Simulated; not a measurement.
# Ligand redistribution between two centres

Start structure (C$_{3}$H$_{9}$BClFZn, singlet), relaxed at PBE0-D4/def2-TZVP:

```
16
angstrom
B -0.2529 -0.3430 -0.1403
C 1.0255 -0.9072 0.5963
C -0.1231 0.7260 -1.2963
C -1.6355 -1.0340 0.0991
Zn 1.1284 1.8331 0.8977
Cl -0.6465 1.8812 2.0222
F 2.7097 2.1230 0.1848
H 1.9701 -0.3523 0.5116
H 1.2335 -1.8565 0.0775
H 0.8460 -1.1776 1.6387
H -0.9793 1.3988 -1.3723
H 0.8106 1.2991 -1.3828
H -0.1390 0.1205 -2.2167
H -2.4863 -0.3733 -0.0799
H -1.7365 -1.4840 1.0886
H -1.7247 -1.8543 -0.6282
```

The step: C₃H₉B ([CH3][B]([CH3])[CH3]) + ZnClF → C₂H₆BCl ([CH3][B]([CH3])[Cl]) + CH₃FZn ([CH3][Zn][F]); bonds formed: B1–Cl6, C2–Zn5; bonds broken: B1–C2, Zn5–Cl6. Program: an electronic-structure code. Basis: def2-TZVPP and def2-QZVPP. Cores are frozen in the correlated methods. The 3s and 3p shells of Cu and Zn are frozen; filled d shells are correlated. Extrapolation: Hartree–Fock as exp(−7.88 √X), correlation as X^−2.97. Energies below are by CCSD(T) at an estimated basis limit (MP2 extrapolated from triple and quadruple zeta, plus CCSD(T) − MP2 in triple zeta).

Q: What are the electronic barrier and the energy of the step, from the start structure to the end structure? (Judge from chemistry; the value comes from the calculation.)

A: The calculation gives: Barrier 0.823 eV; step energy 0.383 eV (uphill); reverse barrier, their difference, 0.440 eV. Barrier and step energy count from the start structure, the reverse barrier from the end structure.

The saddle point: One imaginary mode of 240i cm⁻¹.
```csv
pair,start (Å),saddle (Å),end (Å)
B1–Cl6,3.13,1.93,1.79
C2–Zn5,2.76,2.00,1.92
B1–C2,1.58,2.24,3.45
Zn5–Cl6,2.10,2.36,2.97
```

Zero-point energy (harmonic, PBE0-D4): ZPE is 3.183 eV at the start and 3.192 eV at the saddle, so the barrier goes from 0.823 to 0.832 eV.

The T1 diagnostic stays at or below 0.014. The end structure is not quite a true minimum (one mode of 41i cm⁻¹).

Ligand swaps between two centres remove the fluorinated layer in thermal atomic layer etching, and scramble precursors in the gas phase.

Labels in which every atom is bracketed show which atoms are joined, not bond orders.

For scale, one of the runs: CCSD(T)/def2-TZVPP, 387 basis functions, launched by `dft run in.yaml --threads 4 --pin off --events-out ev --progress --plain --max-ram 66560MiB --backend cuda --devices 0, --max-vram 37GiB`. The run took 26 s on 4 CPU threads of an AMD EPYC 7R13 and a share of one NVIDIA H100 (shared host), with 0.93 GiB of host memory at its peak.
